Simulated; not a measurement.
`CC(CF)C(F)F`. The species carries charge 0 and has multiplicity 1.

Z-matrix (Å, degrees):
```
C
C 1 1.521
H 1 1.090 2 111.1
H 1 1.092 2 110.9 3 -120.7
H 1 1.092 2 110.3 3 120.0
C 2 1.514 1 112.1 3 -178.5
C 2 1.513 1 111.1 3 57.3
H 2 1.097 1 110.0 3 -59.8
F 6 1.387 2 110.2 1 -59.7
H 6 1.094 2 110.3 1 59.1
H 6 1.092 2 111.5 1 -179.2
F 7 1.361 2 110.2 1 -176.2
F 7 1.359 2 110.2 1 -58.6
H 7 1.094 2 113.5 1 62.7
```

Q: What are the harmonic wavenumbers in cm⁻¹ at PBE0-D4/def2-TZVP (finite differences of forces, unscaled)? (Estimate.)

A: Computed: 72, 105, 203, 217, 248, 333, 420, 472, 561, 652, 859, 932, 967, 1010, 1107, 1125, 1137, 1166, 1197, 1267, 1322, 1340, 1385, 1401, 1416, 1439, 1490, 1499, 1507, 3051, 3064, 3068, 3091, 3123, 3136, 3154.

Q: Is this a minimum?

A: Yes, all 36 modes are real.

Q: Give the ideal-gas thermochemistry at 298.15 K and 1 bar (rigid rotor, harmonic oscillator; point group C1, symmetry number 1).

A: Zero-point energy 290.3 kJ/mol; H(298) − E = 312.6 kJ/mol; entropy 359.2 J/(mol·K), of which translation 167.7, rotation 116.3, vibration 75.1; G(298) − E = 205.5 kJ/mol. Modes under 100 cm⁻¹ are hindered rotations or soft bends, so the harmonic entropy is rough.

Q: And at 400, 500, 600, 800 and 1000 K?

A: 
| T (K) | H − E (kJ/mol) | S (J/mol/K) | G − E (kJ/mol) |
| --- | --- | --- | --- |
| 400 | 325.9 | 397.4 | 166.9 |
| 500 | 341.7 | 432.7 | 125.4 |
| 600 | 360.0 | 465.9 | 80.4 |
| 800 | 402.1 | 526.2 | -18.9 |
| 1000 | 449.8 | 579.4 | -129.6 |

Wall-clock times of runs on this molecule (14 atoms): PBE0-D4/def2-TZVP relaxation, 31 s; PBE0-D4/def2-TZVP vibrational analysis, 7.5 min. They ran on 4 threads of Intel Xeon Platinum 8375C. The hosts were shared, and the program was a development build.
